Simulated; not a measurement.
Species: Fr3+. Configuration: [Hg] 6p3 7p1 (not the ground configuration). Method: scalar-relativistic Kohn-Sham, SCAN, spin-polarised, spherical densities, finite nucleus; open shells are filled with parallel spins first (spin-orbit coupling, left out, can overturn this in heavy ions); meta-GGA in the generalised Kohn-Sham scheme; Fermi nuclear charge, rms radius 5.6951 fm; computed with a radial shooting solver on a logarithmic mesh with Libxc functionals.

Normalised radial functions P(r) = r R(r), r in bohr:

```
   r/bohr * 6s down (the largest magnitude, 0.919, reaches the edge; | marks zero)
 0.002412                             |  *
 0.003322                             |  *
 0.004575                             |  *
   0.0063                             |  *
 0.008676                             |  *
  0.01195                             | *
  0.01645                             *
  0.02266                           * |
  0.03096                         *   |
  0.04263                        *    |
  0.05871                          *  |
  0.08085                             |  *
   0.1113                             |      *
   0.1533                             |   *
   0.2111                       *     |
   0.2908                   *         |
   0.3972                             *
   0.5471                             |             *
   0.7534                             |        *
    1.037                 *           |
    1.429  *                          |
    1.968      *                      |
     2.71                   *         |
    3.731                           * |
    5.098                             *
     7.02                             *
    9.668                             *
    13.31                             *
```

6s down: eigenvalue -57.872 eV, 5 radial nodes at r = 0.0170, 0.0690, 0.177, 0.394, 0.879 bohr, <r> = 1.68 bohr, 90 % of the charge inside 2.37 bohr.

The run behind this took 0.43 s on one thread (processor not recorded).
